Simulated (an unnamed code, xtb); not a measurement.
# CH5AlGe: which of two structures lies lower

Structure a: `[CH3][AlH][GeH]`, a singlet. Structure b: a singlet given by its coordinates. Both are isolated molecules in the gas phase, relaxed with B3LYP-D3(BJ)/def2-SVP; the shapes shown needn't be the lowest conformers.

a (Å):

```tsv
atom	x (Å)	y (Å)	z (Å)
C	-0.8856	-1.0345	1.2817
Al	0.2405	0.3338	0.4130
Ge	0.5901	2.6846	1.3300
H	-1.6329	-1.4248	0.5680
H	-0.2595	-1.8954	1.5801
H	-1.4206	-0.6827	2.1776
H	0.9723	-0.0754	-0.9522
H	-0.6981	3.0226	0.4163
```

b (Å):

```xyz
8

C    -1.3005    0.1683    1.4421
Al    0.4046   -0.5244    0.6114
Ge   -0.6502    1.9694    1.1030
H    -1.7688    0.0147    2.4215
H    -1.9475   -0.2379    0.6402
H     1.8023   -0.4592    1.3634
H     0.1533   -1.4036   -0.6819
H     0.3332    1.2823   -0.1291
```

Close contacts (Å): C1–Al2 2.02, C1–Ge3 1.94, Al2–Ge3 2.75, C1–H4 1.10, C1–H5 1.11, Al2–H6 1.59, Al2–H7 1.58, Al2–H8 1.95, Ge3–H8 1.72.

Runs give these differences E(b) − E(a): GFN2-xTB −70.05 kJ/mol; HF/STO-3G +91.32 kJ/mol (at GFN2-xTB geometries); r2SCAN-D4/def2-SVP −0.53 kJ/mol (at GFN2-xTB geometries).

Q: Estimate E(b) − E(a) at the level CCSD(T)/def2-TZVP.

A: Calculated at CCSD(T)/def2-TZVP: E(b) − E(a) = −5.84 kJ/mol, so structure b lies lower.

The same difference at several levels:

```csv
level,geometry,E(b) − E(a) (kJ/mol),departure from the last row (kJ/mol),"job, with rough time for the two"
GFN2-xTB,GFN2-xTB,−70.05,−64.21,optimisation
HF/STO-3G,GFN2-xTB,+91.32,+97.16,"single point, 0.26 s"
r2SCAN-D4/def2-SVP,GFN2-xTB,−0.53,+5.31,"single point, 1.6 s"
B3LYP-D3(BJ)/def2-SVP,B3LYP-D3(BJ)/def2-SVP,−1.93,+3.91,"optimisation, 35 s"
HF/def2-TZVP,B3LYP-D3(BJ)/def2-SVP,+21.52,+27.37,part of the CCSD(T) run
MP2/def2-TZVP,B3LYP-D3(BJ)/def2-SVP,−13.17,−7.32,part of the CCSD(T) run
CCSD(T)/def2-TZVP,B3LYP-D3(BJ)/def2-SVP,−5.84,,"single point, 18 s"
```

HF/STO-3G, HF/def2-TZVP put the two in the other order. r2SCAN-D4/def2-SVP, B3LYP-D3(BJ)/def2-SVP find them nearly level. The largest departure from CCSD(T)/def2-TZVP is that of HF/STO-3G, 97.16 kJ/mol.

With harmonic frequencies from B3LYP-D3(BJ)/def2-SVP (ideal gas, rigid rotor, one conformer each, 600 K, 1 atm): the zero-point term adds −5.72 kJ/mol; ΔH is −15.21 and ΔG +5.81 kJ/mol. The free energy reverses the electronic order.

The correlated steps freeze 15 core orbitals; the filled d shell of Ge is correlated, in a basis made for valence electrons. Codes used: unnamed code, xtb 6.7.1; the last row on 2 threads of Intel(R) Xeon(R) 6975P-C (Granite Rapids) on a shared host.
